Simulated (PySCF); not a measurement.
# Ra(SH)2 at several levels of theory

Computed with PySCF 2.14.0 (density fitting, no spin-orbit coupling) at the geometry relaxed with BP86:

```xyz
5
Ra(SH)2 (singlet)
Ra   -1.7169    0.0000    0.0000
S    -0.0657    0.3876    2.4088
H     1.1695    0.2130    1.8562
S    -0.0657   -0.3876   -2.4088
H     1.1695   -0.2130   -1.8562
```

```
level                                           basis    state  HOMO (eV)  gap (eV)  charge on Ra1 (e)  dipole about the centre of mass (D)  largest force component (eV/Å)
 BP86    Ra CRENBL with ECP78, S def2-SVP, H def2-SVP  singlet      -4.91      2.52               0.85                                 6.94                            0.01
   HF                                        the same  singlet      -8.40      7.88               1.16                                 8.73                            0.83
 BP86  Ra CRENBL with ECP78, S def2-TZVP, H def2-TZVP  singlet      -5.07      2.67               1.17                                 7.61                            0.24
 BP86      Ra cc-pVDZ-X2C, S x2c-SVPall, H x2c-SVPall  singlet      -5.02      2.50               0.60                                 6.79                            0.19
```

Charges are Mulliken's, which hang on the basis. The relaxation used the grid (50, 194), these runs (75, 302) or, all-electron (x2c bases, spin-free X2C Hamiltonian), (99, 590).

Problem. A further run in the first row's basis gives HOMO (eV) -5.03, gap (eV) 3.05, charge on Ra1 (e) 0.97, dipole about the centre of mass (D) 7.44, largest force component (eV/Å) 0.28. Which level was it?
A. wB97X
B. BLYP
C. r2SCAN

Solution. C. The others give HOMO -8.10 eV (wB97X); -4.65 eV (BLYP).

In the first row's basis the gap widens with exact exchange: 2.2 to 3.1 eV for BLYP, BP86, r2SCAN (none); 7.6 to 7.9 eV for wB97X, Hartree–Fock (rising or full at long range).

Timing: 7 timed runs behind this (inputs of 5 atoms) took 2.7 to 35 s of wall time each (median 7.1 s), on 2 threads of Intel Xeon Platinum 8259CL (Skylake/Cascade Lake). The hosts were shared, so the times are rough.
